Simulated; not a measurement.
**A geometry optimisation of C2H6MoOS with PBE0-D4/def2-SVP**

The starting geometry of this gas-phase singlet was optimised with GFN2-xTB.

```yaml
atoms:
  - { symbol: C, position_ang: [-2.2907, 0.5773, 0.3673] }
  - { symbol: C, position_ang: [2.1073, -0.9119, 0.1987] }
  - { symbol: Mo, position_ang: [0.6016, 0.2709, -0.7018] }
  - { symbol: O, position_ang: [-0.9879, 0.3920, -0.0426] }
  - { symbol: S, position_ang: [1.3910, 1.1990, -2.4515] }
  - { symbol: H, position_ang: [-2.7797, -0.3970, 0.5161] }
  - { symbol: H, position_ang: [-2.3068, 1.1306, 1.3182] }
  - { symbol: H, position_ang: [-2.8452, 1.1497, -0.3936] }
  - { symbol: H, position_ang: [3.0807, -0.9414, -0.3233] }
  - { symbol: H, position_ang: [1.7769, -1.9666, 0.3022] }
  - { symbol: H, position_ang: [2.3181, -0.5595, 1.2307] }
```

Question: Predict what it relaxes into with PBE0-D4/def2-SVP.

Answer: A new bond forms, giving a structure with H11 bridging Mo3 and C2, given below by its coordinates. Contacts that close: Mo3–H11 (2.71 → 2.19 Å).

The energy falls by 0.43 eV over 28 steps:

| step | E − E(last) (eV) |
| --- | --- |
| 1 | 0.426 |
| 4 | 0.152 |
| 7 | 0.065 |
| 10 | 0.007 |
| 13 | 0.004 |
| 16 | 0.002 |
| 19 | 0.001 |
| 22 | 0.000 |
| 25 | 0.000 |
| 28 | 0.000 |

Final geometry (Å):

```yaml
atoms:
  - { symbol: C, position_ang: [-2.2739, 0.5654, 0.2903] }
  - { symbol: C, position_ang: [2.1020, -1.0406, 0.1231] }
  - { symbol: Mo, position_ang: [0.7750, 0.4094, -0.3192] }
  - { symbol: O, position_ang: [-0.8910, 0.4037, 0.4053] }
  - { symbol: S, position_ang: [1.0646, 1.2142, -2.2231] }
  - { symbol: H, position_ang: [-2.7287, -0.3704, -0.0717] }
  - { symbol: H, position_ang: [-2.6907, 0.8038, 1.2815] }
  - { symbol: H, position_ang: [-2.5187, 1.3805, -0.4085] }
  - { symbol: H, position_ang: [2.8040, -1.4667, -0.6037] }
  - { symbol: H, position_ang: [1.7869, -1.7758, 0.8790] }
  - { symbol: H, position_ang: [2.6357, -0.1806, 0.6674] }
```

No frequencies were run, so the end isn't proven a minimum. Atoms past krypton carry core potentials, without spin–orbit terms. Run with an electronic-structure code, 2 min on 2 threads of Arm Neoverse V1, on a shared host.
